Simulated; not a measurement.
Reactions of `O=C=N[SiH2]O`.

Program: an electronic-structure code. Geometries: PBE0-D4/def2-TZVP. ΔE: electronic, gas phase. CCSD(T)/CBS adds triple-zeta CCSD(T) − MP2 to the extrapolated MP2 energy (def2 sets, frozen cores). This one scheme is used for every species. For Se outer-core shells are correlated without core-valence functions, which leaves a few kJ/mol of doubt a bond. Scalar relativity is left out up to krypton. Each species was taken in one conformer, which may not be the lowest.

(1) Order these by ΔE at CCSD(T)/CBS, lowest first. (Best estimate.)
A. `O=C=N[SiH2]O` + `CBC` → `CBC[SiH2]O` + `N=C=O`
B. `O=C=N[SiH2]O` + `N[Si](O)(F)F` → `O[SiH2]N[Si](O)(F)F` + `N=C=O`
C. `O=C=N[SiH2]O` + `C[SeH]` → `C[Se][SiH2]O` + `N=C=O`
D. `O=C=N[SiH2]O` + `OC(O)F` → `O[SiH2]OC(O)F` + `N=C=O`

Largest T1 diagnostic: 0.018, for `N=C=O`.

## Answers

(1) D (-2.2 kcal/mol), B (+7.1 kcal/mol), C (+9.2 kcal/mol), A (+20.8 kcal/mol).

Wall times of runs on species here: PBE0-D4/def2-TZVP vibrational analysis (7 runs), 16 s to 3 min each. They ran on 2 to 4 threads of various AMD EPYC, Arm Neoverse and Intel Xeon processors (where recorded). Some shared hosts; development build.
